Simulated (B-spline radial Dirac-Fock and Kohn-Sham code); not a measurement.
## Scattering functions of U⁷⁹⁺

System: the U⁷⁹⁺ ion, configuration [Ne] 3s2 3p1.

The run's input, task.json:

```json
{"items": [{
  "Z": 92,
  "q": 79,
  "cfg": [[1, 0, 2], [2, 0, 2], [2, 1, 6], [3, 0, 2], [3, 1, 1]],
  "A": 238,
  "rrms": 5.8571,
  "do": ["scatter"],
  "s": [0.0, 0.1, 0.12, 0.14, 0.17, 0.2, 0.24, 0.29, 0.35, 0.41, 0.49, 0.59, 0.7, 0.84, 1.0, 1.2, 1.43, 1.71, 2.05, 2.45, 2.93, 3.5, 4.18],
  "pz": [0, 0.1, 0.2, 0.3, 0.4, 0.5, 0.6, 0.8, 1.0, 1.2, 1.4, 1.6, 1.8, 2.0, 2.5, 3.0, 4.0, 5.0, 7.0, 10.0, 15.0, 20.0, 30.0, 40.0, 60.0, 100.0],
  "hv_scatter": [1000, 2000, 8047.8, 17479.3, 20000, 50000, 500000, 1000000]
}]}
```

Run with: `python xray_run.py task.json out`

Model: relativistic Hartree-Fock (Dirac-Fock) wave functions, averaged over the configuration. Program: a B-spline atomic structure program. f₀ is the Fourier transform of the spherical electron density, S the Waller-Hartree incoherent function, and s = sin θ/λ.

| s (Å⁻¹) | f₀ | S |
| --- | --- | --- |
| 0 | 13.000 | 0.000 |
| 0.1 | 12.993 | 0.010 |
| 0.12 | 12.990 | 0.014 |
| 0.14 | 12.987 | 0.020 |
| 0.17 | 12.980 | 0.029 |
| 0.2 | 12.973 | 0.040 |
| 0.24 | 12.961 | 0.057 |
| 0.29 | 12.943 | 0.083 |
| 0.35 | 12.917 | 0.121 |
| 0.41 | 12.886 | 0.165 |
| 0.49 | 12.838 | 0.233 |
| 0.59 | 12.766 | 0.335 |
| 0.7 | 12.673 | 0.464 |
| 0.84 | 12.535 | 0.654 |
| 1 | 12.351 | 0.901 |
| 1.2 | 12.087 | 1.243 |
| 1.43 | 11.743 | 1.668 |
| 1.71 | 11.281 | 2.205 |
| 2.05 | 10.678 | 2.850 |
| 2.45 | 9.949 | 3.559 |
| 2.93 | 9.095 | 4.311 |
| 3.5 | 8.168 | 5.075 |
| 4.18 | 7.219 | 5.862 |

f₀ starts at the number of electrons, 13. The sum of ⟨r²⟩ over the electrons is 0.09294 bohr².

Values without a named source are computed, but for edge energies of neutral atoms, which are taken from tables.
